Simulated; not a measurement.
Reactions of `BN([SiH3])[SiH2]C`.

Gas-phase electronic energies from the program, PBE0-D4/def2-TZVP geometries. CBS: MP2 limit from def2 TZ/QZ plus the TZ coupled-cluster correction, frozen cores. This one scheme is used for every species. DFT in def2-TZVPP. Elements past krypton have def2 core potentials. For Sn outer-core shells are correlated without core-valence functions, which leaves a few kJ/mol of doubt a bond. One conformer a species, not always the lowest.

```
                                                                               reaction  PBE0-D4 (kcal/mol)  MP2/CBS(def2) (kcal/mol)  HF/CBS(def2) (kcal/mol)  PBE-D4 (kcal/mol)
                            `BN([SiH3])[SiH2]C` + `NCBO` → `COBCN` + `BN([SiH3])[SiH3]`                28.5                      30.0                     21.4               28.5
`BN([SiH3])[SiH2]C` + `O[Si](F)(Cl)O[SiH3]` → `F[Si](Cl)(O[SiH3])O[SiH3]` + `BN[SiH2]C`               -14.7                     -15.0                    -20.7              -14.0
                `BN([SiH3])[SiH2]C` + `CCO[SiH2]C` → `B[SiH2]OCC` + `C[SiH2]N(C)[SiH3]`                57.1                      61.1                     57.2               56.5
                          `BN([SiH3])[SiH2]C` + `CB(C)C` → `CB(C)C[SiH3]` + `BN[SiH2]C`                 5.5                       7.4                      9.0                4.8
                                      `BN([SiH3])[SiH2]C` + H₂ → `C[SiH3]` + `BN[SiH3]`                 5.5                       9.2                      1.0                5.5
                  `BN([SiH3])[SiH2]C` + `N[SiH](O)O` → `C[SiH2]N[SiH](O)O` + `BN[SiH3]`                -2.8                      -2.1                     -4.6               -2.7
     `BN([SiH3])[SiH2]C` + `[OH][SnH]([F])[F]` → `[F][SnH]([F])[O][SiH3]` + `BN[SiH2]C`               -12.2                     -13.3                    -18.8              -11.4
                            `BN([SiH3])[SiH2]C` + `CBCC` → `CBC[SiH2]C` + `BN(C)[SiH3]`                12.1                      14.1                     16.1               10.8
                        `BN([SiH3])[SiH2]C` + `OC(F)Cl` → `BOC(F)Cl` + `C[SiH2]N[SiH3]`                 1.9                       1.4                     -2.9                2.3
         `BN([SiH3])[SiH2]C` + `C=[CH][AlH][F]` → `B[C](=C)[AlH][F]` + `C[SiH2]N[SiH3]`                26.0                      26.4                     23.9               26.4
```

**Question.** Give the CCSD(T)/CBS values in the same order. (An estimate is asked.)

**Answer.** The calculation gave: 28.2, -15.4, 58.6, 7.1, 7.2, -2.5, -13.7, 13.6, 1.0, 26.5 kcal/mol.

Largest T1 diagnostic: 0.015, for `[OH][SnH]([F])[F]`.

Wall times of runs on species here (2 to 16 atoms): PBE-D4/def2-TZVPP single point (27 runs), 0.1 to 14 s each on 2 to 4 threads, plus one NVIDIA H100 GPU for 6 of the runs; PBE0-D4/def2-TZVPP single point (27 runs), 0.05 to 13 s each on 2 to 4 threads, plus one NVIDIA H100 GPU for 6 of the runs; CCSD(T)/def2-TZVPP single point (27 runs), 0.1 s to 19 min each on 2 to 4 threads, plus one NVIDIA H100 GPU for 9 of the runs; PBE0-D4/def2-TZVP relaxation (27 runs), 0.15 s to 4.3 min each on 2 to 4 threads, plus one NVIDIA H100 GPU for 6 of the runs; PBE0-D4/def2-TZVP vibrational analysis (20 runs), 0.15 s to 4.9 min each on 2 to 4 threads, plus one NVIDIA H100 GPU for 2 of the runs. They ran on various AMD EPYC, Arm Neoverse and Intel Xeon processors (where recorded). Some hosts and some GPUs were shared with other jobs. The program was a development build.
